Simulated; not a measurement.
Consider the substitution at a C–Se bond: `CSC[SeH]` + CH₃OH → `COCSC` + H₂Se.

Calculated with an electronic-structure code (gas phase, PBE0-D4/def2-TZVP geometries, no zero-point term in ΔE). CCSD(T)/CBS adds triple-zeta CCSD(T) − MP2 to the extrapolated MP2 energy (def2 sets, frozen cores). This one scheme is used for every species. Functionals use def2-TZVPP. B3LYP here is the variant with VWN-RPA as its local correlation; programs differ in this. For Se outer-core shells are correlated without core-valence functions, which leaves a few kJ/mol of doubt a bond. Scalar relativity is left out up to krypton. Each species was taken in one conformer, which may not be the lowest.

`CSC[SeH]`:

Z-matrix (Å, degrees):
```
C
S 1 1.793
H 1 1.091 2 111.3
H 1 1.090 2 106.9 3 119.0
H 1 1.091 2 110.2 3 -122.4
C 2 1.786 1 100.4 3 65.5
Se 6 1.964 2 117.0 1 64.6
H 6 1.089 2 106.7 1 -173.5
H 6 1.092 2 111.2 1 -55.5
H 7 1.468 6 94.3 2 58.5
```

CH₃OH:

Z-matrix (Å, degrees):
```
C
O 1 1.409
H 1 1.097 2 112.4
H 1 1.090 2 107.0 3 -118.5
H 1 1.097 2 112.4 3 123.0
H 2 0.959 1 108.5 3 -61.6
```

`COCSC`:

Z-matrix (Å, degrees):
```
C
O 1 1.407
H 1 1.090 2 107.1
H 1 1.098 2 111.0 3 -119.0
H 1 1.095 2 111.4 3 119.7
C 2 1.392 1 113.7 3 179.5
S 6 1.809 2 115.4 1 70.3
H 6 1.098 2 111.7 1 -49.7
H 6 1.091 2 106.5 1 -168.8
C 7 1.798 6 98.9 2 65.8
H 10 1.092 7 111.0 6 65.2
H 10 1.090 7 107.3 6 -175.9
H 10 1.090 7 110.5 6 -57.1
```

H₂Se:

Z-matrix (Å, degrees):
```
Se
H 1 1.467
H 1 1.467 2 91.2
```

```csv
level,ΔE (eV)
r2SCAN-D4,0.12
B3LYP-D4,0.14
ωB97X-V,0.11
CCSD/def2-TZVPP,0.16
```

Question: What does CCSD(T)/CBS give? (An estimate is asked.)

Answer: the program gave: +0.21 eV. The listed levels differ from it by -0.09, -0.07, -0.10, -0.05 eV.

Largest T1 diagnostic among the species: 0.011.

In def2-TZVPP, CCSD(T) changes the Hartree–Fock value by +0.08 eV (the triples alone add +0.00 eV) and MP2 changes it by +0.17 eV.

CCSD(T)/CBS has its own doubt, a few kJ/mol and more with outer-core shells, so smaller differences from it don't rank the levels.

Wall times of runs on species here (3 to 13 atoms): PBE0-D4/def2-TZVPP single point (4 runs), 0.56 to 3.5 s each; B3LYP-D4/def2-TZVPP single point (4 runs), 0.81 to 6 s each; r2SCAN-D4/def2-TZVPP single point (4 runs), 1.3 to 6 s each; PBE0-D4/def2-TZVP relaxation (4 runs), 3.7 to 35 s each; PBE0-D4/def2-TZVP vibrational analysis (3 runs), 4.5 s to 3.2 min each; CCSD(T)/def2-TZVPP single point (4 runs), 1.4 s to 4.4 min each. They ran on 2 to 4 threads of AMD EPYC 7R13 or Arm Neoverse V1 (where recorded). Some hosts were shared with other jobs. The program was a development build.
